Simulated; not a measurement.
The numbers below are computed, except where a source is named.
Neutral chlorine, configuration [Ne] 3s1 3p5 4s1 (not the ground configuration). Level of theory: non-relativistic Kohn-Sham, BLYP, spin-polarised, spherical densities, point nucleus; open shells are filled with parallel spins first (a radial shooting solver on a logarithmic mesh with Libxc functionals).

Normalised radial functions P(r) = r R(r), r in bohr:

| r | 2s down | 3s up | 4p up |
|---|---|---|---|
| 0.002948 | 0.1066 | 0.0360 | 0.0001 |
| 0.003932 | 0.1398 | 0.0472 | 0.0002 |
| 0.005244 | 0.1823 | 0.0616 | 0.0003 |
| 0.006994 | 0.2359 | 0.0797 | 0.0005 |
| 0.009329 | 0.3020 | 0.1020 | 0.0008 |
| 0.01244 | 0.3811 | 0.1287 | 0.0014 |
| 0.01646 | 0.4691 | 0.1583 | 0.0024 |
| 0.02196 | 0.5657 | 0.1908 | 0.0040 |
| 0.02929 | 0.6569 | 0.2213 | 0.0068 |
| 0.03906 | 0.7221 | 0.2426 | 0.0111 |
| 0.0521 | 0.7297 | 0.2437 | 0.0178 |
| 0.06948 | 0.6386 | 0.2104 | 0.0274 |
| 0.09267 | 0.4073 | 0.1282 | 0.0404 |
| 0.1236 | 0.0145 | -0.0095 | 0.0560 |
| 0.1649 | -0.5099 | -0.1891 | 0.0716 |
| 0.2199 | -1.0596 | -0.3642 | 0.0814 |
| 0.2909 | -1.4542 | -0.4546 | 0.0776 |
| 0.388 | -1.5547 | -0.3807 | 0.0516 |
| 0.5175 | -1.3030 | -0.0991 | 0.0003 |
| 0.6903 | -0.8365 | 0.3260 | -0.0678 |
| 0.9206 | -0.3912 | 0.7259 | -0.1295 |
| 1.228 | -0.1239 | 0.9098 | -0.1522 |
| 1.638 | -0.0240 | 0.7938 | -0.1079 |
| 2.184 | -0.0025 | 0.4970 | 0.0026 |
| 2.913 | -0.0001 | 0.2195 | 0.1502 |
| 3.886 | 0.0000 | 0.0649 | 0.2935 |
| 5.183 | 0.0000 | 0.0118 | 0.3860 |
| 6.857 | 0.0000 | 0.0012 | 0.3844 |
| 9.146 | 0.0000 | 0.0001 | 0.2942 |
| 12.2 | 0.0000 | 0.0000 | 0.1706 |
| 16.27 | 0.0000 | 0.0000 | 0.0721 |
| 21.7 | 0.0000 | 0.0000 | 0.0209 |

2s down: eigenvalue -258.76 eV, 1 radial node at r = 0.125 bohr, <r> = 0.446 bohr, 90 % of the charge inside 0.698 bohr. 3s up: eigenvalue -27.691 eV, 2 radial nodes at r = 0.122, 0.557 bohr, <r> = 1.48 bohr, 90 % of the charge inside 2.23 bohr. 4p up (empty): eigenvalue -0.806 eV, 2 radial nodes at r = 0.518, 2.17 bohr, <r> = 7.35 bohr, 90 % of the charge inside 11.3 bohr.

Run time: the calculation behind this took 0.11 s of wall time on one thread (processor not recorded).
